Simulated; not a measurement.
Ru3(CO)12 D3h (Ru3C12O12). Total charge 0; singlet. Geometry PBE-D4/def2-SVP.

```csv
atom,x (Å),y (Å),z (Å)
Ru1,-1.0699,1.0215,0.7623
C2,-0.7094,2.3486,-0.6077
O3,-0.5975,3.2323,-1.3470
C4,-2.9409,1.1921,0.4726
O5,-4.0820,1.3139,0.3142
C6,-0.7095,2.2942,2.1275
O7,-0.5144,3.0761,2.9598
C8,-1.3753,-0.3586,2.0930
O9,-1.6579,-1.0791,2.9539
Ru10,1.6109,0.0208,0.4170
C11,2.4748,1.1060,1.7166
O12,3.0238,1.7564,2.5028
C13,3.0216,-1.0364,-0.2939
O14,3.8976,-1.6695,-0.7112
C15,1.9023,1.3736,-0.9444
O16,2.2281,2.1772,-1.7114
C17,1.2363,-1.3328,1.7570
O18,1.1675,-2.1331,2.5906
Ru19,-0.5412,-1.0419,-1.1794
C20,-2.3126,-1.2587,-1.8339
O21,-3.3838,-1.4087,-2.2490
C22,-0.8602,-2.3684,0.2015
O23,-1.1005,-3.2537,0.9077
C24,0.4669,-2.2978,-2.1893
O25,1.0600,-3.0703,-2.8167
C26,-0.1944,0.3386,-2.4993
O27,-0.0404,1.0576,-3.3934
```

In the def2 sets Ru takes a core potential, while STO-3G treats all electrons; there is no spin–orbit coupling. Single mean-field runs in def2-SVP, def2-TZVP are fitted with def2-universal-jkfit.

(1) Estimate the orbital energies around the gap (eV) with HF/STO-3G, LDA (SPW92)/def2-TZVP, PBE-D4/def2-SVP, BLYP-D4/def2-TZVP, PBE0-D4/def2-TZVP.

Results:

(1) 
```json
{"orbital": "HOMO−13", "HF/STO-3G": "-13.05", "LDA (SPW92)/def2-TZVP": "-10.46", "PBE-D4/def2-SVP": "-10.09", "BLYP-D4/def2-TZVP": "-10.17", "PBE0-D4/def2-TZVP": "-11.96"}
{"orbital": "HOMO−12", "HF/STO-3G": "-13.05", "LDA (SPW92)/def2-TZVP": "-10.46", "PBE-D4/def2-SVP": "-10.08", "BLYP-D4/def2-TZVP": "-10.17", "PBE0-D4/def2-TZVP": "-11.96"}
{"orbital": "HOMO−11", "HF/STO-3G": "-7.29", "LDA (SPW92)/def2-TZVP": "-8.91", "PBE-D4/def2-SVP": "-8.43", "BLYP-D4/def2-TZVP": "-8.43", "PBE0-D4/def2-TZVP": "-9.93"}
{"orbital": "HOMO−10", "HF/STO-3G": "-6.99", "LDA (SPW92)/def2-TZVP": "-8.72", "PBE-D4/def2-SVP": "-8.28", "BLYP-D4/def2-TZVP": "-8.26", "PBE0-D4/def2-TZVP": "-9.73"}
{"orbital": "HOMO−9", "HF/STO-3G": "-6.99", "LDA (SPW92)/def2-TZVP": "-8.60", "PBE-D4/def2-SVP": "-8.17", "BLYP-D4/def2-TZVP": "-8.14", "PBE0-D4/def2-TZVP": "-9.58"}
{"orbital": "HOMO−8", "HF/STO-3G": "-6.95", "LDA (SPW92)/def2-TZVP": "-8.60", "PBE-D4/def2-SVP": "-8.17", "BLYP-D4/def2-TZVP": "-8.14", "PBE0-D4/def2-TZVP": "-9.58"}
{"orbital": "HOMO−7", "HF/STO-3G": "-6.65", "LDA (SPW92)/def2-TZVP": "-8.05", "PBE-D4/def2-SVP": "-7.64", "BLYP-D4/def2-TZVP": "-7.61", "PBE0-D4/def2-TZVP": "-8.97"}
{"orbital": "HOMO−6", "HF/STO-3G": "-6.54", "LDA (SPW92)/def2-TZVP": "-7.76", "PBE-D4/def2-SVP": "-7.35", "BLYP-D4/def2-TZVP": "-7.33", "PBE0-D4/def2-TZVP": "-8.68"}
{"orbital": "HOMO−5", "HF/STO-3G": "-6.54", "LDA (SPW92)/def2-TZVP": "-7.76", "PBE-D4/def2-SVP": "-7.35", "BLYP-D4/def2-TZVP": "-7.33", "PBE0-D4/def2-TZVP": "-8.68"}
{"orbital": "HOMO−4", "HF/STO-3G": "-6.52", "LDA (SPW92)/def2-TZVP": "-7.57", "PBE-D4/def2-SVP": "-7.14", "BLYP-D4/def2-TZVP": "-7.13", "PBE0-D4/def2-TZVP": "-8.49"}
{"orbital": "HOMO−3", "HF/STO-3G": "-6.52", "LDA (SPW92)/def2-TZVP": "-7.57", "PBE-D4/def2-SVP": "-7.14", "BLYP-D4/def2-TZVP": "-7.13", "PBE0-D4/def2-TZVP": "-8.49"}
{"orbital": "HOMO−2", "HF/STO-3G": "-4.85", "LDA (SPW92)/def2-TZVP": "-6.79", "PBE-D4/def2-SVP": "-6.28", "BLYP-D4/def2-TZVP": "-6.30", "PBE0-D4/def2-TZVP": "-7.28"}
{"orbital": "HOMO−1", "HF/STO-3G": "-4.50", "LDA (SPW92)/def2-TZVP": "-6.79", "PBE-D4/def2-SVP": "-6.28", "BLYP-D4/def2-TZVP": "-6.30", "PBE0-D4/def2-TZVP": "-7.28"}
{"orbital": "HOMO", "HF/STO-3G": "-4.50", "LDA (SPW92)/def2-TZVP": "-6.75", "PBE-D4/def2-SVP": "-6.25", "BLYP-D4/def2-TZVP": "-6.23", "PBE0-D4/def2-TZVP": "-7.22"}
{"orbital": "LUMO", "HF/STO-3G": "4.99", "LDA (SPW92)/def2-TZVP": "-3.85", "PBE-D4/def2-SVP": "-3.39", "BLYP-D4/def2-TZVP": "-3.43", "PBE0-D4/def2-TZVP": "-2.81"}
{"orbital": "LUMO+1", "HF/STO-3G": "6.03", "LDA (SPW92)/def2-TZVP": "-3.35", "PBE-D4/def2-SVP": "-2.86", "BLYP-D4/def2-TZVP": "-2.93", "PBE0-D4/def2-TZVP": "-2.10"}
{"orbital": "LUMO+2", "HF/STO-3G": "6.03", "LDA (SPW92)/def2-TZVP": "-3.35", "PBE-D4/def2-SVP": "-2.85", "BLYP-D4/def2-TZVP": "-2.92", "PBE0-D4/def2-TZVP": "-2.10"}
{"orbital": "LUMO+3", "HF/STO-3G": "6.23", "LDA (SPW92)/def2-TZVP": "-3.19", "PBE-D4/def2-SVP": "-2.66", "BLYP-D4/def2-TZVP": "-2.73", "PBE0-D4/def2-TZVP": "-1.92"}
{"orbital": "LUMO+4", "HF/STO-3G": "6.40", "LDA (SPW92)/def2-TZVP": "-2.78", "PBE-D4/def2-SVP": "-2.30", "BLYP-D4/def2-TZVP": "-2.36", "PBE0-D4/def2-TZVP": "-1.48"}
{"orbital": "LUMO+5", "HF/STO-3G": "6.61", "LDA (SPW92)/def2-TZVP": "-2.68", "PBE-D4/def2-SVP": "-2.20", "BLYP-D4/def2-TZVP": "-2.28", "PBE0-D4/def2-TZVP": "-1.38"}
```

Time and hardware: 5 timed runs behind this (inputs of 27 atoms) needed 5 to 15 s of wall time each (median 11 s), on one NVIDIA H100 GPU, with 2 threads of AMD EPYC 7R13. Among them: PBE-D4/def2-SVP single point, 11 s; BLYP-D4/def2-TZVP single point, 11 s; PBE0-D4/def2-TZVP single point, 15 s. Launch command: `dft run in.yaml --threads 2 --pin off --events-out ev --progress --plain --max-ram 32768MiB --backend cuda --devices 0, --max-vram 18GiB`. Each time covers all that its run computed. The hosts and some GPUs were shared, and the program was a development build.
